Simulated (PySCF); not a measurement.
From one molecule to another.

First species: Carbamyl fluoride, CH2FNO.
Z-matrix (Å and degrees, PBE0-D3(BJ)/def2-SVP geometry), rows numbered from 1:
```
N 
C   1  1.3470
O   2  1.1884  1  128.51
F   2  1.3443  1  109.54  3  -179.93
H   1  1.0092  2  118.44  3     0.08
H   1  1.0092  2  121.34  3   179.99
```

Second species: C₈H₉P.
Cartesian coordinates in Å at the PBE0-D3(BJ)/def2-SVP level; atoms count from 1:
```
atom  x, y, z in Å
C1    -3.747    0.342    0.457
C2    -2.841   -0.618    0.222
C3    -1.378   -0.501    0.278
C4    -0.744    0.685    0.670
C5     0.631    0.864    0.739
C6     1.574   -0.128    0.425
C7     3.039    0.172    0.576
C8     1.156   -1.392    0.008
P9    -0.479   -1.934   -0.179
H10   -4.815    0.128    0.382
H11   -3.470    1.365    0.725
H12   -3.211   -1.614   -0.050
H13   -1.370    1.539    0.945
H14    1.003    1.842    1.060
H15    3.386   -0.095    1.589
H16    3.252    1.241    0.428
H17    3.644   -0.404   -0.139
H18    1.931   -2.130   -0.229
```

Levels: PBE0/def2-SVPD for dipole moment, HOMO energy, LUMO energy, HOMO–LUMO gap, static isotropic polarisability and electronic spatial extent ⟨r²⟩ about the centre of nuclear charge; TDDFT PBE0/def2-SVPD for lowest singlet excitation; TDA PBE0/def2-SVPD for lowest triplet excitation (Tamm–Dancoff); ΔSCF PBE0/def2-SVPD for vertical ionisation energy; PBE0-D3(BJ)/def2-SVP for rotational constant A and rotational constant C. Geometries: PBE0-D3(BJ)/def2-SVP. All species are isolated and taken at one optimised geometry, non-relativistic unless stated; the electronic structure was computed with PySCF and density fitting.

Dipoles, sizes and rotational constants follow the conformer. The torsions of the flexible species, by atom-mapped SMILES:
- `[NH2:1][C:2](=[O:3])[F:4]`: H–N1–C2–O3 0°, H–N1–C2–O3 180°
- `[CH2:1]=[CH:2][c:3]1[cH:4][cH:5][c:6]([CH3:7])[cH:8][p:9]1`: C1–C2–C3–C4 3°

Which of the two has the higher static isotropic polarisability, and by how much?

The second: 127.8 au against 26.2 au, a difference of 101.6 au.

Which has the higher rotational constant A?

The first: 11.364 GHz against 3.053 GHz, a difference of 8.311 GHz.

Which of the two has the higher S1 energy, and by how much?

The first: 7.26 eV against 4.18 eV, a difference of 3.08 eV.

Which of the two has the higher HOMO energy, and by how much?

The second: -6.52 eV against -8.84 eV, a difference of 2.32 eV.

Which of the two has the higher T1 energy, and by how much?

The first: 6.46 eV against 2.72 eV, a difference of 3.74 eV.

Which of the two has the higher vertical ionisation energy, and by how much?

The first: 11.42 eV against 8.11 eV, a difference of 3.31 eV.

Which of the two has the higher dipole moment, and by how much?

The first: 4.05 D against 2.01 D, a difference of 2.04 D.

Which has the higher HOMO–LUMO gap?

The first: 9.15 eV against 4.86 eV, a difference of 4.29 eV.

On the first: S1 lies 1.89 eV below the HOMO–LUMO gap; its leading configuration is HOMO−1→LUMO+1, weight 0.99. No computed singlet falls in the visible range (750 to 380 nm, 1.65 to 3.26 eV); S1 lies 4.00 eV above its blue end.

On the second: The dipole matches unit charges of opposite sign 0.42 Å apart (1 e·Å = 4.8032 D). The 10 singlets span 4.18 to 6.53 eV, and their oscillator strengths add up to 0.98.

Wall time of the runs with 6 to 18 atoms in the input: PBE0-D3(BJ)/def2-SVP geometry optimisation (2 runs), 12 s to 3 min each; TDDFT PBE0/def2-SVPD (2 runs), 13 s to 11 min each. They ran on one thread of Arm Neoverse N1 or Arm Neoverse V1. The times give a sense of scale, and aren't a controlled comparison. The hosts were shared with other jobs.
